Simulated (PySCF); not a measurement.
Löwdin shares of the frontier orbitals

Species: InMe2(acnac), C₇H₁₄InNO.
Structure used (PBE0-D3(BJ)/def2-SVP), in Å, numbered top down from 1:
```
atom  x, y, z in Å
In1    1.4143    0.1336    1.0474
C2     0.9201    0.2507    3.1459
H3    -0.1662    0.3795    3.2560
H4     1.4292    1.0983    3.6271
H5     1.2202   -0.6709    3.6674
C6     3.2579    0.2180   -0.0726
H7     3.0400    0.0755   -1.1408
H8     3.9598   -0.5641    0.2536
H9     3.7462    1.1945    0.0610
O10    0.0798    1.5245    0.0410
C11   -0.9217    1.2809   -0.7003
C12   -1.6194    2.5017   -1.2372
C13   -1.4138    0.0158   -1.0472
C14   -0.9101   -1.2412   -0.6438
C15   -1.6270   -2.4675   -1.1497
N16    0.1324   -1.4252    0.1381
H17   -2.4891    2.2624   -1.8615
H18   -1.9367    3.1321   -0.3923
H19   -0.9009    3.0959   -1.8229
H20   -2.2878   -0.0025   -1.6977
H21   -2.4815   -2.2156   -1.7893
H22   -1.9922   -3.0683   -0.3016
H23   -0.9339   -3.0986   -1.7284
H24    0.3224   -2.4099    0.3078
```

Level of theory: TDDFT PBE0/def2-SVPD, vertical, gas phase, core orbitals frozen in the response, def2 core potentials past Kr in PySCF. Spin–orbit coupling is left out.

Frontier orbitals with the atoms that hold most of them (Löwdin shares over 4%, at most four atoms; ? is withheld):

| orbital | ε (eV) | atoms |
| --- | --- | --- |
| LUMO+2 | 0.71 | In1 39%, O10 8%, C12 8%, H24 6% |
| LUMO+1 | -0.10 | In1 51%, H24 6%, C2 5%, C6 5% |
| LUMO | -1.10 | ? |
| HOMO | -6.13 | C13 27%, N16 18%, O10 13%, C11 10% |
| HOMO-1 | -7.16 | ? |
| HOMO-2 | -7.65 | O10 54%, C11 10%, C12 10%, C13 7% |
| HOMO-3 | -8.09 | N16 21%, In1 19%, C2 16%, C6 16% |

(1) Which atoms hold the LUMO, and with what shares?

(2) Which atoms hold the HOMO-1, and with what shares?

(3) The HOMO–LUMO gap is 5.02 eV. Where does the response calculation put the lowest singlet, and from which orbitals?

(4) One configuration dominates each of S1, S2, S3, S4 and S8. Which, and how do the shares of the two leading atoms of either orbital change from the occupied to the empty one?

## Answers

(1) C14 (bonded to 2 C and N) 24%; C11 (bonded to 2 C and O) 21%; N16 (bonded to C, In and H) 16%; O10 (bonded to C and In) 13%. By element: carbon 45% or more, nitrogen 16%, oxygen 13%.

(2) C6 (bonded to In and 3 H) 23%; C2 (bonded to In and 3 H) 23%; In1 (bonded to 2 C, N and O) 15%; C13 (bonded to 2 C and H) 7%. By element: carbon 53% or more, indium 15%.

(3) S1 is at 4.29 eV (f = 0.142), 0.73 eV below the gap, made of HOMO→LUMO (96%). Without the coupling terms of the response equations the lowest excitation would equal the gap.

(4) 
- S1 (4.29 eV, f 0.142), HOMO→LUMO (96%): C13 27% → at most 13%, N16 18% → 16%, C14 at most 10% → 24%, C11 10% → 21%
- S2 (4.84 eV, f 0.0002), HOMO-2→LUMO (98%): O10 54% → 13%, C11 10% → 21%, C14 at most 7% → 24%
- S3 (5.13 eV, f 0.022), HOMO→LUMO+1 (96%): C13 27% → at most 5%, N16 18% → at most 5%, In1 at most 10% → 51%, H24 at most 10% → 6%
- S4 (5.25 eV, f 0.111), HOMO-1→LUMO (97%): C6 23% → at most 13%, C2 23% → at most 13%, C14 at most 7% → 24%, C11 at most 7% → 21%
- S8 (6.19 eV, f 0.049), HOMO-1→LUMO+1 (87%): C6 23% → 5%, C2 23% → 5%, In1 15% → 51%, H24 at most 7% → 6%

Löwdin shares depend on the basis, the more so with diffuse functions.

One conformer stands for the species.

Timing: the TDDFT PBE0/def2-SVPD run behind this (24 atoms in its input) took 1.9 min of wall time on one thread of Intel Xeon 6975P-C, with a peak memory of 1.5 GiB. The host was shared with other jobs, which can slow a run.
